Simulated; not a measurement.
Ac II, 88 electrons, occupied as [Rn] 7p2 (not the ground configuration). Method: scalar-relativistic Kohn-Sham, BLYP, spin-polarised, spherical densities, point nucleus; open shells are filled with parallel spins first (spin-orbit coupling, left out, can overturn this in heavy ions); computed with a radial shooting solver on a logarithmic mesh with Libxc functionals.

Local quantities along the radius. ELF = 1/(1 + alpha^2) is the electron localisation function; alpha = (tau - tau_W)/tau_unif compares the Pauli kinetic energy density with that of the uniform gas (summed over spins); r v_xc is r times the local exchange-correlation potential of spin up (hartree bohr); -r V(r) is the screened charge that the Kohn-Sham potential of spin up presents (atomic units). tau is taken from the large components.

r (bohr)    ELF    alpha   r v_xc  -r V(r)
0.001266  0.999  0.02355  -0.1807    88.27
0.001757  0.999  0.02835  -0.2147    87.96
0.002419  0.999  0.03605  -0.2564    87.54
0.003358  0.998  0.04993  -0.3075    86.96
0.004625  0.994  0.07591  -0.3631    86.20
0.00642   0.983   0.1330  -0.4213    85.15
0.008842  0.934   0.2666  -0.4717    83.80
0.01227   0.728   0.6105  -0.5094    82.00
0.0169    0.403    1.216  -0.5362    79.73
0.02328   0.363    1.324  -0.5942    76.85
0.03231   0.623   0.7777  -0.7459    73.20
0.0445    0.742   0.5902  -0.8712    68.81
0.06177   0.513   0.9734  -0.9034    63.37
0.08507   0.369    1.308  -0.9501    57.19
0.1181    0.670   0.7023   -1.184    50.12
0.1626    0.580   0.8513   -1.210    42.60
0.2258    0.320    1.458   -1.163    34.56
0.3109    0.693   0.6650   -1.469    26.97
0.4316    0.556   0.8941   -1.383    20.00
0.5944    0.347    1.372   -1.218    14.53
0.8251    0.659   0.7197   -1.307    10.16
1.136     0.405    1.212   -1.146    6.912
1.577     0.535   0.9319   -1.088    4.724
2.172     0.709   0.6402  -0.9577    3.345
3.015     0.089    3.201  -0.7164    2.454
4.153     0.426    1.160  -0.8359    2.163
5.765     0.667   0.7071  -0.7156    1.792
7.939     0.256    1.703  -0.4579    1.465
11.02     0.008    11.37  -0.2620    1.262

On this mesh the ELF has minima near r = 0.020, 0.085, 0.23, 0.59, 1.3, 3.0 bohr, which separate the shells, and maxima near 0.044 (0.74), 0.14 (0.70), 0.37 (0.70), 0.83 (0.66), 2.2 (0.71), 4.9 (0.67).

Cost: the run behind this took 0.34 s on one thread of Arm Neoverse V2. The host was shared with other jobs.
